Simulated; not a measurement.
**Ligand exchange: SiH(CH3)2Br + BH2I → SiH(CH3)2I + BH2Br**

Species: SiH(CH3)2Br, singlet; BH2I `BI`, singlet; SiH(CH3)2I, singlet; BH2Br `BBr`, singlet. The partners trade Br for I: Si–Br and B–I bonds give way to Si–I and B–Br.

Shapes, held fixed at every level: PBE0-D4/def2-TZVP. Programs: an electronic-structure code. The zero-point and thermal change to 298 K, harmonic and unscaled (PBE0-D4/def2-TZVP), is +0.7 kJ/mol.

```
              level                    kind  ΔH(298 K) (kJ/mol)  less CCSD(T)/def2-TZVPP
  PBE-D4/def2-TZVPP                     GGA                -5.1                     -2.1
B3LYP-D4/def2-TZVPP           global hybrid                -4.8                     -1.8
 PBE0-D4/def2-TZVPP           global hybrid                -5.6                     -2.6
 wB97M-V/def2-TZVPP  range-separated hybrid                -5.0                     -2.0
 wB97X-V/def2-TZVPP  range-separated hybrid                -5.1                     -2.1
       MP2/def2-SVP     perturbation theory                -7.9                     -4.9
   CCSD(T)/def2-SVP   coupled cluster or CI                -6.5                     -3.5
 CCSD(T)/def2-TZVPP   coupled cluster or CI                -3.0                      0.0
```

The highest level, CCSD(T)/def2-TZVPP, gives ΔH(298 K) = -3.0 kJ/mol; the levels span -7.9 to -3.0. That is about zero within the method's error. The column of differences is taken from that level and isn't an error. No measured value is set beside it here. For atoms past krypton def2 sets carry core potentials with scalar relativity. Relativity is left out for Br unless named. Correlated rows may include outer-core shells of Br, I, which these sets cover unevenly.

Time and hardware: 25 timed runs behind this (inputs of 4 to 11 atoms) took 0.45 s to 3.8 min of wall time each (median 3.5 s), on 2 to 4 threads of various Arm Neoverse and Intel Xeon processors (where recorded). Of these: CCSD(T)/def2-SVP single point (3 runs), 0.45 to 7 s each; PBE0-D4/def2-TZVP vibrational analysis (4 runs), 7.5 s to 2.9 min each. The times give a sense of scale, and aren't a controlled comparison. Some hosts were shared with other jobs. The program was a development build.
